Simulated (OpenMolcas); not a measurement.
**Pa4+: effect of the metal basis and ligand basis**

Pa4+ with 6 ligands (chloride) in trigonal prismatic coordination (D3h) at 2.66 Å, a polar angle of 52.5° against the regular 49.1°. A charge of +0.333 e stands 2.8 Å behind each ligand.

```json
{
  "Program": "OpenMolcas",
  "Method": "CASSCF",
  "Spin-orbit coupling": "state interaction with AMFI integrals over the reference wave functions"
}
```

Fixed: active space 1 electron in 7 orbitals (5f), DKH2 Hamiltonian.

States (labels of D3, the rotations of D3h). Energies in cm-1 above the lowest state or level, χT in cm3 K/mol.

```csv
Run,Metal basis,Ligand basis,Ground state,First state of that spin,First gap with spin-orbit (degeneracies),Width of lowest J,χT at 300 K,Cost
A,ANO-RCC-VDZP,ANO-RCC-VDZP,2A1,2A2 507.7,"1111 (2, 2)",1522,0.563,roughly 2.3 core-minutes
B,ANO-RCC-VTZP,ANO-RCC-VTZP,2A1,2A2 518.2,"1125 (2, 2)",1555,0.561,roughly 11 core-minutes
```

Against A, the width of the lowest J multiplet changes by +2.2 % in B.

Costs are those of the RASSCF and RASSI steps.

No measured value stands beside these numbers; the geometry was imposed, not optimised, and the real ion may take another.

Hardware used for the timed runs behind this: one thread of Arm Neoverse V2. The hosts were shared with other jobs.
